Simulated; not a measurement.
`CO[SiH](Br)O[SiH3]` + `O[SiH2][TeH]` → `C[Te][SiH2]O` + `O[SiH](Br)O[SiH3]`  (substitution at a C–O bond)

Program: an electronic-structure code. Geometries: PBE0-D4/def2-TZVP. ΔE: electronic, gas phase. CCSD(T)/CBS adds triple-zeta CCSD(T) − MP2 to the extrapolated MP2 energy (def2 sets, frozen cores). DFT in def2-TZVPP. B3LYP here is the variant with VWN-RPA as its local correlation; programs differ in this. def2 core potentials past Kr. For Br, Te outer-core shells are correlated without core-valence functions, which leaves a few kJ/mol of doubt a bond. Scalar relativity is left out up to krypton. One conformer a species, not always the lowest.

```csv
level,ΔE (kJ/mol),difference from CCSD(T)/CBS
PBE-D4,-52.0,5.7
r2SCAN-D4,-50.4,7.3
PBE0-D4,-50.8,6.9
B3LYP-D4,-47.1,10.6
ωB97X-V,-46.2,11.5
ωB97M-V,-49.9,7.8
B2PLYP,-50.5,7.2
PBE,-51.4,6.3
r2SCAN,-50.6,7.1
PBE0,-50.4,7.3
B3LYP,-45.9,11.8
HF/def2-TZVPP,-36.2,21.5
MP2/def2-TZVPP,-61.0,-3.3
SCS-MP2/def2-TZVPP,-54.6,3.1
CCSD/def2-TZVPP,-49.4,8.3
CCSD(T)/def2-TZVPP,-51.9,5.8
HF/def2-QZVPP,-36.2,21.5
MP2/def2-QZVPP,-64.4,-6.7
SCS-MP2/def2-QZVPP,-57.8,-0.1
HF/CBS(def2),-36.2,21.5
MP2/CBS(def2),-66.9,-9.2
CCSD/CBS(def2),-55.2,2.5
CCSD(T)/CBS,-57.7,0
```

Largest T1 diagnostic among the species: 0.011.

In def2-TZVPP, CCSD(T) changes the Hartree–Fock value by −15.7 kJ/mol (the triples alone add −2.5 kJ/mol) and MP2 changes it by −24.8 kJ/mol.

CCSD(T)/CBS has its own doubt, a few kJ/mol and more with outer-core shells, so smaller differences from it don't rank the levels.

Wall times of runs on species here (7 to 13 atoms): PBE-D4/def2-TZVPP single point (4 runs), 2.6 to 8 s each on 2 to 4 threads, plus one NVIDIA H100 GPU for one of the runs; CCSD(T)/def2-TZVPP single point (4 runs), 17 s to 5 min each on 2 to 4 threads, plus one NVIDIA H100 GPU for one of the runs. They ran on various AMD EPYC and Arm Neoverse processors. The hosts and some GPUs were shared, and the program was a development build.
